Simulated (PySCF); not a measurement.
Screening by computed properties: pick the candidate that meets the target.

All species are isolated and taken at one optimised geometry, non-relativistic unless stated. Electronic properties by PySCF.

Dipoles, sizes and rotational constants follow the conformer. The torsions of the flexible species, by atom-mapped SMILES:
- `[Cl:1][CH2:2][SiH:3]1[SiH2:4][SiH2:5][SiH2:6]1`: Cl1–C2–Si3–Si4 -48°
- `[CH3:1][NH:2][C:3](=[O:4])[CH2:5][O:6][CH3:7]`: C1–N2–C3–O4 1°, N2–C3–C5–O6 -27°, C3–C5–O6–C7 -77°
- `[CH2:1]=[C:2]([C:3]#[C:4][C:5]#[N:6])[NH:7][C:8]([CH3:9])=[O:10]`: C1–C2–N7–C8 180°, C2–N7–C8–C9 180°
- `[CH2:1]=[N:2][CH:3]=[O:4]`: C1–N2–C3–O4 -89°
- `[H]/[N:7]=[CH:6]/[CH2:5][O:4][CH2:3][O:2][CH3:1]`: C1–O2–C3–O4 -66°, O2–C3–O4–C5 -78°, C3–O4–C5–C6 73°, O4–C5–C6–N7 141°

(1) Wanted: lowest singlet excitation between 4.8 eV and 5.4 eV (TDDFT PBE0/def2-SVPD) and HOMO–LUMO gap above 5.5 eV (PBE0/def2-SVPD), at GFN2-xTB geometries. Which candidate meets both?
A. `C=C(C#CC#N)NC(C)=O`
B. `ClC[SiH]1[SiH2][SiH2][SiH2]1`
C. `C=NC=O`
D. `CNC(=O)COC`
E. `O(C)COC/C=N/[H]`

(2) Wanted: static isotropic polarisability between 50 au and 130 au (PBE0/def2-SVPD) and smallest rotational constant above 1 GHz (GFN2-xTB), at GFN2-xTB geometries. Which candidate meets both?
A. `C=NC=O`
B. `ClC[SiH]1[SiH2][SiH2][SiH2]1`
C. `C=C(C#CC#N)NC(C)=O`
D. `CNC(=O)COC`

(3) Wanted: dipole moment between 1.7 D and 2.5 D (PBE0/def2-SVPD) and electronic spatial extent ⟨r²⟩ about the centre of nuclear charge below 1700 bohr² (PBE0/def2-SVPD), at GFN2-xTB geometries. Which candidate meets both?
A. `C=NC=O`
B. `ClC[SiH]1[SiH2][SiH2][SiH2]1`
C. `CNC(=O)COC`
D. `C=C(C#CC#N)NC(C)=O`
E. `O(C)COC/C=N/[H]`

Results:

(1) E. Computed values:
```
                     species  lowest singlet excitation  HOMO–LUMO gap
          C=C(C#CC#N)NC(C)=O                    4.11 eV        5.06 eV
                      C=NC=O                    4.39 eV        6.17 eV
ClC[SiH]1[SiH2][SiH2][SiH2]1                    4.57 eV        5.96 eV
             O(C)COC/C=N/[H]                    5.06 eV        7.03 eV
                  CNC(=O)COC                    5.66 eV        7.56 eV
```

(2) D. Computed values:
| species | static isotropic polarisability | smallest rotational constant |
| --- | --- | --- |
| C=NC=O | 37.2 au | 4.938 GHz |
| CNC(=O)COC | 65.9 au | 1.466 GHz |
| C=C(C#CC#N)NC(C)=O | 109.1 au | 0.574 GHz |
| ClC[SiH]1[SiH2][SiH2][SiH2]1 | 142.0 au | 0.861 GHz |

(3) E. Computed values:
```csv
species,dipole moment,electronic spatial extent ⟨r²⟩ about the centre of nuclear charge
ClC[SiH]1[SiH2][SiH2][SiH2]1,1.48 D,1630 bohr²
O(C)COC/C=N/[H],1.88 D,913 bohr²
CNC(=O)COC,3.15 D,874 bohr²
C=NC=O,4.01 D,266 bohr²
C=C(C#CC#N)NC(C)=O,8.31 D,1843 bohr²
```

Time and hardware: 5 timed runs behind this (TDDFT PBE0/def2-SVPD; inputs of 7 to 16 atoms) took 5.2 to 51 s of wall time each (median 35 s), on one thread of various Arm Neoverse and Intel Xeon processors (where recorded). Some hosts were shared with other jobs.
